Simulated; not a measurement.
Ideal-gas functions of ClFH4Si2 (`F[SiH]([SiH3])Cl`) at 800 K and 1 bar, from a frequency run at PBE0-D4/def2-TZVP.

Molar mass 114.66 g/mol, point group C1 (symmetry number 1), electronic degeneracy 1, moments of inertia 119.684, 234.118, 323.186 u Å². Harmonic wavenumbers (cm⁻¹, unscaled): 93, 114, 182, 247, 401, 498, 523, 567, 781, 811, 866, 903, 932, 935, 2222, 2236, 2237, 2244.

Use S(trans) = R[1.5 ln M + 2.5 ln T − 1.1517]; rotational temperatures θ = 24.2544 K / I; S(rot) = R[ln(√π/σ · √(T³/θAθBθC)) + 1.5]; for each mode x = 1.438777 ν̃/T, S = R[x/(eˣ − 1) − ln(1 − e⁻ˣ)] and H = RT x/(eˣ − 1); 1 cm⁻¹ = 0.0119627 kJ/mol; R = 8.31446 J/(mol·K).

Q: By hand: the entropy, in J/(mol·K).

A: Translation 188.5. Rotation: θ = 0.2027, 0.1036, 0.075 K, giving 127.4. Vibration, mode by mode: 23.19, 21.50, 17.64, 15.13, 11.21, 9.50, 9.12, 8.50, 6.14, 5.88, 5.42, 5.14, 4.93, 4.91, 0.78, 0.76, 0.76, 0.75, in all 151.3. Electronic 0.0. Sum 467.2 J/(mol·K).

Q: By hand: H − E and G − E in kJ/mol, counted from the electronic energy.

A: Zero-point energy ½ × 16792 × 0.0119627 = 100.4; thermal vibration 58.0; translation, rotation and pV give 4 RT = 26.6. H − E = 185.0 kJ/mol, and G − E = 185.0 − 800 × 467.2/1000 = -188.8 kJ/mol.

Vibration gives 32 % of the entropy, 44.7 J/(mol·K) of it from the modes under 150 cm⁻¹: soft modes count most, and the harmonic formula is weakest for them. The sum counts one conformer and one mirror image; others add a mixing term.

Wall times of runs on this molecule (8 atoms): PBE0-D4/def2-TZVP relaxation, 30 s; PBE0-D4/def2-TZVP vibrational analysis, 2.4 min. They ran on 2 threads (processor not recorded). The program was a development build.
